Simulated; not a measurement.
Born–Oppenheimer molecular dynamics of C₂H₆FNOSi (12 atoms, charge 0, multiplicity 1). It starts from a relaxed structure.

All numbers below come from UKS PBE/STO-3G.

| Quantity | Value |
| --- | --- |
| ensemble | NVE (velocity Verlet) |
| time step | 1 fs |
| steps asked | 131 |
| starting velocities drawn for | 1500 K |
| masses | H 3.016 u |
| seed | 242622 |

First frame:

```xyz
12
Properties=species:S:1:pos:R:3
C -0.854 -0.582 -0.552
C -0.042 0.021 0.599
N 0.619 -0.857 1.498
O 0.078 1.334 0.779
Si 0.917 2.019 -0.848
F -0.347 1.558 -1.911
H -1.930 -0.602 -0.290
H -0.517 -1.602 -0.810
H -0.721 0.198 -1.400
H 0.230 -1.826 1.608
H 0.974 -0.431 2.391
H 1.670 0.715 -1.031
```

Question: How far do the bonds stretch over the last three quarters of this one trajectory? (Pairs bonded in most of those frames.)

Answer: 
| bond | mean (Å) | spread (Å) | shortest | longest |
| --- | --- | --- | --- | --- |
| C1–C2 | 1.556 | 0.084 | 1.39 | 1.71 |
| C1–H7 | 1.127 | 0.073 | 1.01 | 1.25 |
| C1–H8 | 1.116 | 0.042 | 1.03 | 1.20 |
| C1–H9 | 1.175 | 0.068 | 1.03 | 1.30 |
| C2–N3 | 1.430 | 0.065 | 1.31 | 1.58 |
| C2–O4 | 1.325 | 0.030 | 1.25 | 1.38 |
| N3–H10 | 1.053 | 0.020 | 1.02 | 1.09 |
| N3–H11 | 1.056 | 0.021 | 1.01 | 1.12 |
| O4–Si5 | 1.990 | 0.102 | 1.83 | 2.14 |
| Si5–F6 | 1.714 | 0.024 | 1.68 | 1.76 |
| Si5–H12 | 1.524 | 0.041 | 1.45 | 1.60 |

Mean temperature of the second half: 733 K. The conserved energy stayed within 1.8 meV per atom of its start (net change 0.84 meV per atom), so the integration is sound. The temperature averaged 0.49 of the 1500 K drawn at the start: a run that starts near a minimum puts about half its kinetic energy into the potential. A run of 0.13 ps of so small a system gives no equilibrium averages. Limits of this set-up: minimal basis.

The run took 10 min on 1 CPU thread of a shared host.
